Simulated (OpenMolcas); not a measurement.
## Multiconfigurational calculation on At IV

Input:

```
&GATEWAY
Coord
1

At 0.0 0.0 0.0
Basis=ANO-RCC-VDZP
Group=XYZ
NoMove
AngMom=0.0 0.0 0.0
AMFI
&SEWARD
Relativistic=R03O02
* reference wave functions (RASSCF and RASSI steps not shown): 4 electrons in 4 orbitals (6s 6p)
>>> COPY JOB001 $Project.JobIph
&CASPT2
Multistate=3 1 2 3
NoMult
Frozen=15 19
IPEA=0.5
Sig2=0.25
MaxIter=60
WThr=0.0 0.3 0.05
PrWF=0.5
NoMix
>>> COPY JOB002 $Project.JobIph
&CASPT2
Multistate=6 1 2 3 4 5 6
NoMult
Frozen=15 19
IPEA=0.5
Sig2=0.25
MaxIter=60
WThr=0.0 0.3 0.05
PrWF=0.5
NoMix
>>> COPY JOB003 $Project.JobIph
&CASPT2
Multistate=1 1
Frozen=15 19
IPEA=0.5
Sig2=0.25
MaxIter=60
WThr=0.0 0.3 0.05
PrWF=0.5
NoMix
...
```

Launched by
```bash
OMP_NUM_THREADS=1 MOLCAS_MEM=2252 MOLCAS_PROJECT=a pymolcas a.inp > a.log  # once for each step of the input, in one work folder
```

Output, cut to the results:

```
--- CASPT2 ---
Orbital specifications:
      -----------------------

      Symmetry species                           1   2
                                                ag  au
      Frozen orbitals                           15  19
      Inactive orbitals                          5   0
      Active orbitals                            1   3
      Secondary orbitals                        15  10
      Deleted orbitals                           0   0
      Number of basis functions                 36  32
Type of calculation                        SS-CASPT2
      Fock operator                              state-specific
      IPEA shift                                 0.50
      Real shift                                 0.00
      Imaginary shift                            0.00
      Sigma^2 regularizer                        0.25
      The input orbitals will be transformed to quasi-canonical
Reference energy:      -22874.5182441482
      E2 (Non-variational):      -0.3575378146
      Shift correction:           0.0000000031
      E2 (Variational):          -0.3575378115
      Total energy:          -22874.8757819596
      Residual norm:              0.0000000764
      Reference weight:           0.93803
      Contributions to the CASPT2 correlation energy
      Active & Virtual Only:         -0.0258310609
      One Inactive Excited:          -0.1068965796
      Two Inactive Excited:          -0.2248101741
Reference energy:      -22874.5182441481
      E2 (Non-variational):      -0.3575378178
      Shift correction:           0.0000000031
      E2 (Variational):          -0.3575378147
      Total energy:          -22874.8757819629
      Residual norm:              0.0000000764
      Reference weight:           0.93803
      Contributions to the CASPT2 correlation energy
      Active & Virtual Only:         -0.0258310637
      One Inactive Excited:          -0.1068965802
      Two Inactive Excited:          -0.2248101740
::    CASPT2 Root  1     Total energy: -22874.87578196
::    CASPT2 Root  2     Total energy: -22874.87578196
::    CASPT2 Root  3     Total energy: -22874.87578196
--- CASPT2 ---
Orbital specifications:
      -----------------------

      Symmetry species                           1   2
                                                ag  au
      Frozen orbitals                           15  19
      Inactive orbitals                          5   0
      Active orbitals                            1   3
      Secondary orbitals                        15  10
      Deleted orbitals                           0   0
      Number of basis functions                 36  32
Type of calculation                        SS-CASPT2
      Fock operator                              state-specific
      IPEA shift                                 0.50
      Real shift                                 0.00
      Imaginary shift                            0.00
      Sigma^2 regularizer                        0.25
      The input orbitals will be transformed to quasi-canonical
Reference energy:      -22874.4673335451
      E2 (Non-variational):      -0.3676386641
      Shift correction:           0.0000000010
      E2 (Variational):          -0.3676386632
      Total energy:          -22874.8349722082
      Residual norm:              0.0000001005
      Reference weight:           0.93293
      Contributions to the CASPT2 correlation energy
      Active & Virtual Only:         -0.0329988202
      One Inactive Excited:          -0.1097856591
      Two Inactive Excited:          -0.2248541848
Reference energy:      -22874.4673335443
      E2 (Non-variational):      -0.3674191171
      Shift correction:           0.0000000019
      E2 (Variational):          -0.3674191152
      Total energy:          -22874.8347526594
      Residual norm:              0.0000000981
      Reference weight:           0.93298
      Contributions to the CASPT2 correlation energy
      Active & Virtual Only:         -0.0330793563
      One Inactive Excited:          -0.1094795892
      Two Inactive Excited:          -0.2248601716
::    CASPT2 Root  1     Total energy: -22874.83497221
::    CASPT2 Root  2     Total energy: -22874.83475266
::    CASPT2 Root  3     Total energy: -22874.83463513
::    CASPT2 Root  4     Total energy: -22874.83291745
::    CASPT2 Root  5     Total energy: -22874.83463319
::    CASPT2 Root  6     Total energy: -22874.76461575
--- CASPT2 ---
Orbital specifications:
      -----------------------

      Symmetry species                           1   2
                                                ag  au
      Frozen orbitals                           15  19
      Inactive orbitals                          5   0
      Active orbitals                            1   3
      Secondary orbitals                        15  10
      Deleted orbitals                           0   0
      Number of basis functions                 36  32
Type of calculation                        SS-CASPT2
      Fock operator                              state-specific
      IPEA shift                                 0.50
      Real shift                                 0.00
      Imaginary shift                            0.00
      Sigma^2 regularizer                        0.25
      The input orbitals will be transformed to quasi-canonical
Reference energy:      -22874.1491981696
      E2 (Non-variational):      -0.3095905426
      Shift correction:           0.0000000175
      E2 (Variational):          -0.3095905251
      Total energy:          -22874.4587886947
      Residual norm:              0.0000004144
      Reference weight:           0.94913
      Contributions to the CASPT2 correlation energy
      Active & Virtual Only:         -0.0101347227
      One Inactive Excited:          -0.0749548215
      Two Inactive Excited:          -0.2245009984
::    CASPT2 Root  1     Total energy: -22874.45878869
--- CASPT2 ---
Orbital specifications:
      -----------------------

...
```

Levels above the lowest, from the spin-orbit matrix with the single-state CASPT2 energies, averaged by term, on its diagonal:

```json
{"Configuration": "6s2 6p2", "Term": "3P", "J": "0", "E (cm-1)": "0.0", "Term weight %": "80", "Second": "20 1S"}
{"Configuration": "6s2 6p2", "Term": "3P", "J": "1", "E (cm-1)": "25830", "Term weight %": "100", "Second": ""}
{"Configuration": "6s2 6p2", "Term": "1D", "J": "2", "E (cm-1)": "31260", "Term weight %": "53", "Second": "47 3P"}
{"Configuration": "6s2 6p2", "Term": "3P", "J": "2", "E (cm-1)": "61430", "Term weight %": "53", "Second": "47 1D"}
{"Configuration": "6s2 6p2", "Term": "1S", "J": "0", "E (cm-1)": "76050", "Term weight %": "80", "Second": "20 3P"}
{"Configuration": "6s 6p3", "Term": "5S*", "J": "2", "E (cm-1)": "115620", "Term weight %": "71", "Second": "23 3P*"}
```

CASPT2 does not keep the components of a term degenerate, so their means are used; among the terms shown or strongly mixed into the levels shown the widest spread is 450 cm-1 (6s2 6p2 1D). Over all roots computed the reference weight is 0.89 to 0.95; the roots of lowest weight are the least certain, and an intruder state may touch them. Some high roots are left out of the spin-orbit mixing, which shifts the levels that they would mix with. Terms from blocks run as CI alone lack orbitals of their own. Terms of s pⁿ other than that of highest spin mix with s² pⁿ⁻² d, which this space lacks; all of them can be thousands of cm-1 off, and some have no real level of that name. Spin-orbit splittings of 6p shells tend to come out small when the coupling is added on scalar orbitals. The basis is small and was not contracted for so high a charge. Levels of configurations outside the active space are missing. The first state left out of the spin-orbit step lies near 160000 cm-1 above the lowest spin-free state of the reference (among the parities and spins computed), and the list stops at four fifths of that energy or lower.

The term weight is that of the spin-free term in the level, not the purity of its configuration. * marks odd parity.

Run time: the run behind this took 3.7 s (wall time) on one thread (processor not recorded).
